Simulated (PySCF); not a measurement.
Species: C4H3NO2S.
Bonds: O1–N2 (double), N2–O3, N2–C4, C4–C5 (aromatic), C5–C6 (aromatic), C6–C7 (aromatic), C7–S8 (aromatic), C4–S8 (aromatic). Hydrogens: H9 on C5; H10 on C6; H11 on C7.
Bond orders are those of one Lewis drawing.

Method: PySCF, PBE0-D3(BJ)/def2-SVP geometry optimisation, gas phase; density fitting, grid level 1; the optimiser is geomeTRIC in internal coordinates, started from a GFN2-xTB structure.

Geometry at step 1:
```
atom  x, y, z in Å
O1      2.5749    1.3098   -0.0716
N2      2.0724    0.2082   -0.1479
O3      2.6590   -0.8357   -0.3216
C4      0.6388    0.1370   -0.0229
C5     -0.1153   -1.0069   -0.0779
C6     -1.4910   -0.7139    0.0800
C7     -1.7225    0.6302    0.2493
S8     -0.2879    1.5631    0.2207
H9      0.3225   -1.9947   -0.2252
H10    -2.2840   -1.4636    0.0686
H11    -2.6845    1.1261    0.3896
```

**Question.** What forces act on the atoms?

**Answer.** 
```csv
atom,Fx (eV/Å),Fy (eV/Å),Fz (eV/Å)
O1,0.012,0.025,0.005
N2,-0.215,0.018,0.006
O3,0.090,-0.011,-0.003
C4,0.148,-0.070,-0.009
C5,-0.029,-0.065,-0.011
C6,-0.043,-0.074,-0.003
C7,-0.082,0.065,0.013
S8,0.038,0.057,-0.002
H9,0.001,0.052,0.002
H10,0.029,0.025,0.004
H11,0.050,-0.021,-0.002
```

The largest, 0.22 eV/Å, acts on N2; the rms over all components is 0.060 eV/Å. The forces sum to zero within rounding, as they must for an isolated molecule in no field.

**Question.** Give the force on N2 in Eh/bohr and in nN.

**Answer.** 0.216 eV/Å ÷ 51.422 = 0.00420 Eh/bohr, and 0.216 eV/Å × 1.602 = 0.35 nN.

**Question.** How far is this geometry from the end of the optimisation?

**Answer.** 0.002 eV above it, and 0.010 Å rms away after alignment. The bonds farthest from their final lengths, with half the difference of the two atoms' forces along the bond (positive lengthens):

```json
{"bond": "N2–C4", "now (Å)": "1.441", "final (Å)": "1.436", "force along bond (eV/Å)": "-0.18"}
{"bond": "C7–H11", "now (Å)": "1.091", "final (Å)": "1.090", "force along bond (eV/Å)": "-0.08"}
{"bond": "C4–S8", "now (Å)": "1.718", "final (Å)": "1.720", "force along bond (eV/Å)": "+0.08"}
```

The angle farthest from its final value is N2–C4–S8, 120.5° against 119.7°.

The cost below is that of the whole optimisation. Hardware: Arm Neoverse V1, one thread, on a shared host. Cost: 56 s wall, 0.51 GiB resident at most.
